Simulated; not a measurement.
The gradient vanishes at this geometry of Al4Si2.

```xyz
6

Al     1.8481     0.4050     0.0000
Si     1.5581     2.6988     0.0000
Al    -0.5733     1.8030     0.0000
Al    -1.8481    -0.4050     0.0000
Si    -1.5581    -2.6988     0.0000
Al     0.5733    -1.8030     0.0000
```
Charge 0, spin multiplicity 1.

Task: Is this stationary point a minimum or a saddle point for B3LYP (VWN5)-D3(BJ)/def2-TZVP, restricted? Give the evidence from the Hessian.

Result: First-order saddle, 130i cm⁻¹. Harmonic wavenumbers (cm⁻¹): 130i, 62, 81, 111, 185, 228 (the lowest ones). The lowest imaginary mode moves all six atoms out of the plane, the four Al somewhat more than the two Si. Stepping along it and relaxing lowers the energy by 0.112 eV: the network is kept, and the end is three-dimensional, 8 bonds (4 Al with 3 neighbours, 2 Si with 2 neighbours) (that point against this one: another conformation, Si–Al–Al–Si torsions 64° against 0°), and the point group is then C2h (minimum). The finite-difference Hessian keeps the D3 coordination weights fixed. Another start of this set ends 1.73 eV lower than the final point (three-dimensional, 12 bonds (4 Al with 4 neighbours, 2 Si with 4 neighbours); C2). The multiplicity was held at 1; other spin states were not compared, and one may lie lower.
